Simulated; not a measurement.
The praseodymium ion Pr4+, 55 electrons, occupied as [Xe] 4f1. Calculated with a radial shooting solver on a logarithmic mesh with Libxc functionals: Dirac Kohn-Sham, LDA (Slater exchange, Perdew-Wang correlation), spin-unpolarised, spherical densities, finite nucleus; open shells fill j = l - 1/2 first; Fermi nuclear charge, rms radius 4.8919 fm.

Spin-orbit splittings of the eigenvalues, e(l+1/2) - e(l-1/2), with zeta = 2 splitting/(2l+1) and mean radii in bohr:

[
 {"shell": "2p", "occ.": "6", "splitting (eV)": "481.5", "zeta (eV)": "321.0", "<r> j=l-1/2": "0.08609", "<r> j=l+1/2": "0.09240"},
 {"shell": "3p", "occ.": "6", "splitting (eV)": "95.31", "zeta (eV)": "63.54", "<r> j=l-1/2": "0.2620", "<r> j=l+1/2": "0.2743"},
 {"shell": "3d", "occ.": "10", "splitting (eV)": "20.55", "zeta (eV)": "8.220", "<r> j=l-1/2": "0.2454", "<r> j=l+1/2": "0.2493"},
 {"shell": "4p", "occ.": "6", "splitting (eV)": "20.98", "zeta (eV)": "13.98", "<r> j=l-1/2": "0.6366", "<r> j=l+1/2": "0.6640"},
 {"shell": "4d", "occ.": "10", "splitting (eV)": "3.736", "zeta (eV)": "1.495", "<r> j=l-1/2": "0.7115", "<r> j=l+1/2": "0.7211"},
 {"shell": "4f", "occ.": "1", "splitting (eV)": "0.4541", "zeta (eV)": "0.1297", "<r> j=l-1/2": "0.9269", "<r> j=l+1/2": "0.9336"},
 {"shell": "5p", "occ.": "6", "splitting (eV)": "3.560", "zeta (eV)": "2.374", "<r> j=l-1/2": "1.563", "<r> j=l+1/2": "1.629"}
]

Time and hardware: the calculation behind this took 0.14 s of wall time on one thread (processor not recorded).
